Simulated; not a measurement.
Fm I, configuration [Rn] 5f12 7s2.

Method: Dirac Kohn-Sham, PBE, spin-unpolarised, spherical densities, point nucleus; open shells are shared between the two j in proportion to 2j + 1; computed with a radial shooting solver on a logarithmic mesh with Libxc functionals.

Energy parts (hartree):
| part | energy |
|---|---|
| total | -34923.1909 |
| kinetic | 45298.5563 |
| electron-nucleus | -92523.8385 |
| Hartree | 12863.7180 |
| exchange-correlation | -561.6267 |

Orbitals (lengths in bohr, moments of r in powers of bohr; <r^-3> diverges for s and p1/2; r(max) is where P^2 peaks; r(90%) holds 90 % of the orbital's charge):
| orbital | occ. | eigenvalue (hartree) | <r^-3> | r(90%) | <1/r> | r(max) | small-component weight |
|---|---|---|---|---|---|---|---|
| 1s1/2 | 2 | -5239.248 | - | 0.0224 | 145.0 | 0.006885 | 1.56e-01 |
| 2s1/2 | 2 | -1010.798 | - | 0.0787 | 37.36 | 0.04243 | 3.74e-02 |
| 2p1/2 | 2 | -976.5499 | - | 0.0677 | 37.16 | 0.02950 | 3.75e-02 |
| 2p3/2 | 4 | -761.3310 | 48050 | 0.0828 | 25.12 | 0.03955 | 3.05e-02 |
| 3s1/2 | 2 | -261.6485 | - | 0.191 | 13.41 | 0.1205 | 1.30e-02 |
| 3p1/2 | 2 | -246.2103 | - | 0.184 | 13.27 | 0.1110 | 1.29e-02 |
| 3p3/2 | 4 | -195.5323 | 12370 | 0.212 | 10.07 | 0.1307 | 1.08e-02 |
| 3d3/2 | 4 | -172.1809 | 2220 | 0.188 | 9.977 | 0.09984 | 1.07e-02 |
| 3d5/2 | 6 | -162.4651 | 1619 | 0.196 | 9.396 | 0.1049 | 1.03e-02 |
| 4s1/2 | 2 | -69.72310 | - | 0.399 | 5.743 | 0.2672 | 4.86e-03 |
| 4p1/2 | 2 | -62.62515 | - | 0.400 | 5.618 | 0.2626 | 4.75e-03 |
| 4p3/2 | 4 | -48.86772 | 3419 | 0.454 | 4.524 | 0.2999 | 3.95e-03 |
| 4d3/2 | 4 | -37.92779 | 586.4 | 0.456 | 4.351 | 0.2864 | 3.74e-03 |
| 4d5/2 | 6 | -35.49087 | 414.8 | 0.471 | 4.146 | 0.2967 | 3.55e-03 |
| 4f5/2 | 6 | -21.07502 | 107.6 | 0.464 | 3.908 | 0.2476 | 3.21e-03 |
| 4f7/2 | 8 | -20.39822 | 99.48 | 0.471 | 3.831 | 0.2520 | 3.13e-03 |
| 5s1/2 | 2 | -15.97858 | - | 0.799 | 2.604 | 0.5436 | 1.69e-03 |
| 5p1/2 | 2 | -13.06389 | - | 0.830 | 2.486 | 0.5550 | 1.58e-03 |
| 5p3/2 | 4 | -9.50346 | 878.8 | 0.946 | 2.066 | 0.6293 | 1.28e-03 |
| 5d3/2 | 4 | -5.30524 | 129.2 | 1.06 | 1.847 | 0.6659 | 1.06e-03 |
| 5d5/2 | 6 | -4.78009 | 89.52 | 1.10 | 1.764 | 0.6891 | 9.91e-04 |
| 6s1/2 | 2 | -2.19391 | - | 1.79 | 1.077 | 1.141 | 4.05e-04 |
| 6p1/2 | 2 | -1.33476 | - | 2.03 | 0.9504 | 1.238 | 3.20e-04 |
| 6p3/2 | 4 | -0.79741 | 120.3 | 2.49 | 0.7610 | 1.461 | 2.16e-04 |
| 5f5/2 | 5.14286 | -0.21761 | 12.12 | 1.78 | 1.228 | 0.8176 | 5.20e-04 |
| 7s1/2 | 2 | -0.14943 | - | 5.73 | 0.3256 | 3.196 | 3.66e-05 |
| 5f7/2 | 6.85714 | -0.14578 | 10.70 | 1.88 | 1.183 | 0.8354 | 4.88e-04 |

The highest occupied level is 5f7/2 at -3.967 eV. For comparison, the ionisation energy in NIST's Atomic Spectra Database is 6.5 eV (semi-empirical). In exact Kohn-Sham theory the highest level is minus the ionisation energy, but local and semilocal functionals leave it too shallow, through self-interaction and a potential that decays too fast; potentials with the right tail come closer. Summed over all electrons, <r^2> = 87.95 bohr^2, which gives a Langevin (diamagnetic) susceptibility term of -69.7 x 10^-6 cm^3/mol. The density falls to 0.001 e/bohr^3 at r = 5.01 bohr.

Beside tabulated values, note that spin-unpolarised runs miss the spin-polarisation part of the exchange energy of open shells.

Run time: the calculation behind this needed 0.23 s of wall time on one thread (processor not recorded).
